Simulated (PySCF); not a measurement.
Members of one series of related molecules.

All values: PBE0/pcSseg-1 (PySCF) at GFN2-xTB geometries, gas phase, one conformer each.

(1) Rank by LUMO energy, highest first.
A. `C=C(C)/C=C\C(=O)CC[SiH3]`
B. `C[S@@](=O)/C=C\C(=O)CC[SiH3]`
C. `O=C(/C=C\C(Cl)Cl)CC[SiH3]`

(2) Rank by HOMO energy, lowest first.
A. `[H]/N=C\C=C/C(=O)CC[SiH3]`
B. `C[S@@](=O)/C=C\C(=O)CC[SiH3]`
C. `O=C(/C=C\C(Cl)Cl)CC[SiH3]`

## Answers

(1) A (-2.14 eV), B (-2.26 eV), C (-2.53 eV).

(2) C (-7.88 eV), A (-7.22 eV), B (-6.44 eV).

All values together:

```json
{"SMILES": "O=C(/C=C\\C(Cl)Cl)CC[SiH3]", "formula": "C6H10Cl2OSi", "μ (D)": "3.98", "HOMO (eV)": "-7.88", "LUMO (eV)": "-2.53", "lowest IAO charge (e)": "-0.537 (C)", "highest IAO charge (e)": "+0.615 (Si)", "lowest Hirshfeld charge (e)": "-0.158 (C)", "highest Hirshfeld charge (e)": "+0.279 (Si)"}
{"SMILES": "C[S@@](=O)/C=C\\C(=O)CC[SiH3]", "formula": "C6H12O2SSi", "μ (D)": "5.24", "HOMO (eV)": "-6.44", "LUMO (eV)": "-2.26", "lowest IAO charge (e)": "-0.918 (O)", "highest IAO charge (e)": "+1.160 (S)", "lowest Hirshfeld charge (e)": "-0.383 (O)", "highest Hirshfeld charge (e)": "+0.350 (S)"}
{"SMILES": "[H]/N=C\\C=C/C(=O)CC[SiH3]", "formula": "C6H11NOSi", "μ (D)": "5.05", "HOMO (eV)": "-7.22", "LUMO (eV)": "-2.59", "lowest IAO charge (e)": "-0.537 (C)", "highest IAO charge (e)": "+0.614 (Si)", "lowest Hirshfeld charge (e)": "-0.215 (N)", "highest Hirshfeld charge (e)": "+0.278 (Si)"}
{"SMILES": "C=C(C)/C=C\\C(=O)CC[SiH3]", "formula": "C8H14OSi", "μ (D)": "3.78", "HOMO (eV)": "-7.20", "LUMO (eV)": "-2.14", "lowest IAO charge (e)": "-0.538 (C)", "highest IAO charge (e)": "+0.617 (Si)", "lowest Hirshfeld charge (e)": "-0.160 (C)", "highest Hirshfeld charge (e)": "+0.271 (Si)"}
```

Conformers: `[O:1]=[C:2](/[CH:3]=[CH:4]\[CH:5]([Cl:6])[Cl:7])[CH2:8][CH2:9][SiH3:10]` with O1–C2–C3–C4 -18°, C3–C4–C5–Cl6 121°, O1–C2–C8–C9 20°, C2–C8–C9–Si10 -46°; `[CH3:1][S@@:2](=[O:3])/[CH:4]=[CH:5]\[C:6](=[O:7])[CH2:8][CH2:9][SiH3:10]` with C1–S2–C4–C5 91°, C4–C5–C6–O7 -10°, C5–C6–C8–C9 -175°, C6–C8–C9–Si10 66°; `[H]/[N:1]=[CH:2]\[CH:3]=[CH:4]/[C:5](=[O:6])[CH2:7][CH2:8][SiH3:9]` with N1–C2–C3–C4 -26°, C3–C4–C5–O6 33°, C4–C5–C7–C8 160°, C5–C7–C8–Si9 46°; `[CH2:1]=[C:2]([CH3:3])/[CH:4]=[CH:5]\[C:6](=[O:7])[CH2:8][CH2:9][SiH3:10]` with C1–C2–C4–C5 164°, C4–C5–C6–O7 -36°, C5–C6–C8–C9 160°, C6–C8–C9–Si10 43°.

Timing: 4 timed runs behind this (PBE0/pcSseg-1 NMR shielding; inputs of 20 to 24 atoms) took 47 s to 1.9 min of wall time each, on one thread of Arm Neoverse N1 or Arm Neoverse V2. The hosts were shared with other jobs, which can slow a run.
